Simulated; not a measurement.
Q: The mean radii <r> (bohr) of the occupied orbitals of an atom or ion are listed with their occupations. Method: Dirac Kohn-Sham, LDA (Slater exchange, VWN5 correlation), spin-unpolarised, spherical densities, finite nucleus; Fermi nuclear charge, rms radius of each element as measured or else 0.836 A^(1/3) + 0.57 fm; computed with a radial shooting solver on a logarithmic mesh with Libxc functionals.

orbital      occ.      <r>
1s1/2           2  0.01144
2s1/2           2  0.04707
2p1/2           2  0.03734
2p3/2           4  0.04919
3s1/2           2   0.1234
3p1/2           2   0.1149
3p3/2           4   0.1361
3d3/2           4   0.1165
3d5/2           6   0.1225
4s1/2           2   0.2653
4p1/2           2   0.2615
4p3/2           4   0.3012
4d3/2           4   0.2937
4d5/2           6   0.3048
4f5/2           6   0.2853
4f7/2           8   0.2905
5s1/2           2   0.5265
5p1/2           2   0.5375
5p3/2           4   0.6094
5d3/2           4   0.6425
5d5/2           6   0.6627
6s1/2           2   0.9645
5f5/2    0.857143   0.7324
5f7/2     1.14286   0.7416

Name the element and its charge. Open shells, if any, are shared by 2j + 1.

A: Z = 103, lawrencium, charge +21: Lr21+ in [Hg] 5f2. The 1s radius gives Z: for a bare nucleus <r> = (2 gamma + 1)/(2Z) with gamma = sqrt(1 - (Z/c)^2), 0.01126 bohr for Z = 103, and screening makes it slightly larger (0.01144 here). The occupations add up to 82, and the charge is Z minus that.

Run time: the run behind this took 0.13 s of wall time on one thread (processor not recorded).
